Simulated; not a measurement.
```yaml
crystal:
  periodic: [false, false, false]
  atoms:
    - {symbol: Al, position_ang: [1.429482, -0.927188, 0.120431]}
    - {symbol: Cl, position_ang: [1.529808, -2.440438, 1.623818]}
    - {symbol: Cl, position_ang: [3.069690, -0.581961, -1.200808]}
    - {symbol: P, position_ang: [0.664478, 1.154173, 1.068129]}
    - {symbol: Si, position_ang: [1.989553, 2.928930, 0.627449]}
    - {symbol: Si, position_ang: [0.177432, 0.970776, 3.267621]}
    - {symbol: Al, position_ang: [-1.312273, 1.044249, -0.309132]}
    - {symbol: Cl, position_ang: [-3.059438, 0.856501, 0.904685]}
    - {symbol: Cl, position_ang: [-1.209385, 2.501016, -1.865353]}
    - {symbol: P, position_ang: [-0.622194, -1.114635, -1.133324]}
    - {symbol: Si, position_ang: [-1.941064, -2.785366, -0.372839]}
    - {symbol: Si, position_ang: [-0.319910, -1.209907, -3.369374]}
    - {symbol: H, position_ang: [1.271142, 4.179648, 1.045988]}
    - {symbol: H, position_ang: [2.239946, 2.913107, -0.848462]}
    - {symbol: H, position_ang: [3.269250, 2.780353, 1.398741]}
    - {symbol: H, position_ang: [-0.515803, 2.225524, 3.717182]}
    - {symbol: H, position_ang: [-0.720782, -0.220628, 3.399730]}
    - {symbol: H, position_ang: [1.453387, 0.776193, 4.033061]}
    - {symbol: H, position_ang: [-3.290718, -2.670285, -1.016999]}
    - {symbol: H, position_ang: [-2.031858, -2.605002, 1.110293]}
    - {symbol: H, position_ang: [-1.305938, -4.099565, -0.721616]}
    - {symbol: H, position_ang: [0.345585, -2.512328, -3.709456]}
    - {symbol: H, position_ang: [0.548834, -0.044959, -3.728230]}
    - {symbol: H, position_ang: [-1.659242, -1.118230, -4.041535]}
basis:
  gaussian: {orbitals: def2-TZVP}
magnetization: {spin_polarized: true, initial_magnetization: 2}
hamiltonian: {xc: pbe0, dispersion: d4}
scf: {omitted_lower_state_checks: [starts]}
output: {orbitals: {seedname: orbitals}}
```

```sh
$ dft run in.yaml --threads 4 --pin off --events-out ev --progress --plain --max-ram 6963MiB
```

(1) Does this run fit into the memory that it is given?

Results:

(1) No. It has 516 basis functions, and the program plans for 10 GiB where 7 GiB are given.

Time and hardware: the PBE0-D4/def2-TZVP single point behind this (24 atoms in its input) lasted 11 s of wall time on 4 threads of Arm Neoverse V2. The host was shared, and the program was a development build.
